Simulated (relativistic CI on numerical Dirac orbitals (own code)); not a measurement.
# Forbidden transitions in Cn⁹³⁺

Method of calculation: Dirac-Coulomb-Breit CI, KLI orbitals optimised for each configuration, QED by a radiative potential, unscaled Slater integrals (own radial code, finite nucleus).

CI space (outside the closed core [Ne]): 3s²3p⁶3d, 3s²3p⁵3d², 3s3p⁶3d², 3s²3p⁶4s, 3s²3p⁶4p, 3s²3p⁶4d, 3s²3p⁵3d4s, 3s²3p⁶4f, 3s²3p⁵3d4p, 3s²3p⁵3d4d, 3s²3p⁵3d4f, 3s²3p⁶5s, 3s3p⁶3d4s, 3s²3p⁶5p, 3s²3p⁶5d, 3s²3p⁶5f, 3s²3p⁶5g, 3s3p⁶3d4p, 3s3p⁶4s², 3s²3p⁵3d5s, 3p⁶3d²4p, 3p⁶3d³, 3p⁵3d⁴, 3p⁵3d³4s, 3p⁶3d²4s, 3p⁵3d²4s². Double excitations out of closed p, d and f shells are left out; levels of such configurations are missing from the list, as are those of other unlisted configurations, and high levels can miss mixing partners. These lack a partner that the ground configuration has and come out too high: 3s²3p⁵3d4p, 3s²3p⁵3d4d, 3s²3p⁵3d4f, 3s²3p⁵3d5s.

| λ vac (Å) | Lower | Upper | Type | A (s⁻¹) | E lower (Ry) | E upper (Ry) |
| --- | --- | --- | --- | --- | --- | --- |
| 2.3812 | 3s²3p⁶3d ²D3/2 [1] | 3s²3p⁶4s ²S1/2 [64] | E2 | 3.84e+11 | 0.000 | 382.691 |
| 2.3882 | 3s²3p⁵3d² ²G°7/2 [5] | 3s²3p⁵3d4s ²F°7/2 [68] | E2 | 1.70e+11 | 33.453 | 415.019 |
| 2.6476 | 3s²3p⁶3d ²D5/2 [7] | 3s²3p⁶4s ²S1/2 [64] | E2 | 4.78e+11 | 38.511 | 382.691 |
| 2.6545 | 3s²3p⁵3d² ²H°11/2 [11] | 3s²3p⁵3d4s ²F°7/2 [68] | E2 | 2.34e+11 | 71.730 | 415.019 |
| 4.2374 | 3s²3p⁵3d² ⁴G°11/2 [23] | 3s²3p⁵3d² ²G°9/2 [55] | M1 | 1.13e+11 | 108.814 | 323.865 |
| 4.2403 | 3s²3p⁵3d² ²D°5/2 [24] | 3s²3p⁵3d² ²F°5/2 [57] | M1 | 3.40e+10 | 110.060 | 324.966 |
| 4.2542 | 3s²3p⁵3d² ²F°7/2 [26] | 3s²3p⁵3d² ²F°5/2 [57] | M1 | 1.10e+11 | 110.761 | 324.966 |
| 4.2547 | 3s²3p⁵3d² ⁴G°11/2 [23] | 3s²3p⁵3d² ⁴D°7/2 [54] | E2 | 2.48e+10 | 108.814 | 322.994 |
| 4.2572 | 3s²3p⁵3d² ²H°11/2 [11] | 3s²3p⁵3d² ²H°9/2 [42] | M1 | 1.13e+11 | 71.730 | 285.785 |
| 4.2651 | 3s²3p⁵3d² ⁴F°9/2 [25] | 3s²3p⁵3d² ²G°9/2 [55] | M1 | 5.56e+10 | 110.208 | 323.865 |
| 4.2656 | 3s²3p⁵3d² ⁴G°9/2 [9] | 3s²3p⁵3d² ⁴G°7/2 [38] | M1 | 9.51e+10 | 70.523 | 284.153 |
| 4.2777 | 3s²3p⁵3d² ⁴F°7/2 [10] | 3s²3p⁵3d² ⁴G°7/2 [38] | M1 | 2.94e+10 | 71.123 | 284.153 |
| 4.2796 | 3s²3p⁵3d² ²D°5/2 [24] | 3s²3p⁵3d² ⁴D°7/2 [54] | M1 | 2.28e+10 | 110.060 | 322.994 |
| 4.2825 | 3s²3p⁵3d² ⁴F°9/2 [25] | 3s²3p⁵3d² ⁴D°7/2 [54] | M1 | 4.76e+10 | 110.208 | 322.994 |
| 4.2970 | 3s²3p⁵3d² ²G°7/2 [14] | 3s²3p⁵3d² ⁴G°7/2 [38] | M1 | 2.52e+10 | 72.085 | 284.153 |
| 4.3038 | 3s²3p⁵3d² ²G°9/2 [18] | 3s²3p⁵3d² ²H°9/2 [42] | M1 | 5.39e+10 | 74.051 | 285.785 |
| 4.3103 | 3s²3p⁵3d² ⁴D°5/2 [17] | 3s²3p⁵3d² ⁴D°3/2 [40] | M1 | 7.99e+10 | 73.856 | 285.274 |
| 4.3125 | 3s²3p⁵3d² ⁴S°3/2 [19] | 3s²3p⁵3d² ⁴P°1/2 [41] | M1 | 8.34e+10 | 74.433 | 285.743 |
| 4.3481 | 3s²3p⁵3d² ²F°7/2 [28] | 3s²3p⁵3d² ⁴D°7/2 [54] | M1 | 6.01e+10 | 113.418 | 322.994 |
| 4.4020 | 3s²3p⁵3d² ²D°5/2 [30] | 3s²3p⁵3d² ⁴D°7/2 [54] | M1 | 4.71e+10 | 115.981 | 322.994 |

Terms are leading LS components. Brackets give the number of a level in order of energy, since labels repeat. The list gives strong lines, with weight on those to low levels, among the lowest 400 of 949 levels, so that lines to higher ones, which can be the strongest, are missing. Levels whose partners in the same complex of configurations lie outside the list can be far off, and so can their lines. Rates are taken at the computed energies, electric ones in the length gauge.

At this charge energies of transitions that change n are usually good to better than 1 %, and those within a shell (Δn = 0) to a few per cent.

LS names give the leading component of a level, which can be under half, so a name can repeat, a term be missing and a line seem to break the LS rules.

Time and hardware: the calculation behind this took 1.8 s of wall time on one thread of Arm Neoverse V1. The host was shared with other jobs.
